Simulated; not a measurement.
Reactions of `[BH2][GeH2][CH2][SiH3]`.

Program: an electronic-structure code. Geometries: PBE0-D4/def2-TZVP. ΔE: electronic, gas phase. CCSD(T)/CBS adds triple-zeta CCSD(T) − MP2 to the extrapolated MP2 energy (def2 sets, frozen cores). This one scheme is used for every species. Functionals use def2-TZVPP. For Ga, Ge outer-core shells are correlated without core-valence functions, which leaves a few kJ/mol of doubt a bond. Scalar relativity is left out up to krypton. One conformer a species, not always the lowest.

```csv
reaction,PBE-D4 (kcal/mol),HF/CBS(def2) (kcal/mol)
`[BH2][GeH2][CH2][SiH3]` + `CCS` → `CCS[SiH3]` + `[BH2][GeH2][CH3]`,-12.8,-12.9
`[BH2][GeH2][CH2][SiH3]` + `ClC1=CB1` → `BC1=CB1` + `[SiH3][CH2][GeH2][Cl]`,-47.9,-45.6
`[BH2][GeH2][CH2][SiH3]` + `NBO` → `BBO` + `[NH2][GeH2][CH2][SiH3]`,30.3,28.8
`[BH2][GeH2][CH2][SiH3]` + `[OH][GaH2]` → `[SiH3][O][GaH2]` + `[BH2][GeH2][CH3]`,-19.9,-30.3
```

Problem. Give the CCSD(T)/CBS values in the same order. (An estimate is asked.)

Solution. Computed: -12.0, -47.5, 30.3, -22.8 kcal/mol.

Largest T1 diagnostic: 0.015, for `[OH][GaH2]`.

Wall-clock times of runs on species here: PBE0-D4/def2-TZVP vibrational analysis (9 runs), 34 s to 6.6 min each. They ran on 2 to 4 threads of various AMD EPYC, Arm Neoverse and Intel Xeon processors (where recorded). Some shared hosts; development build.
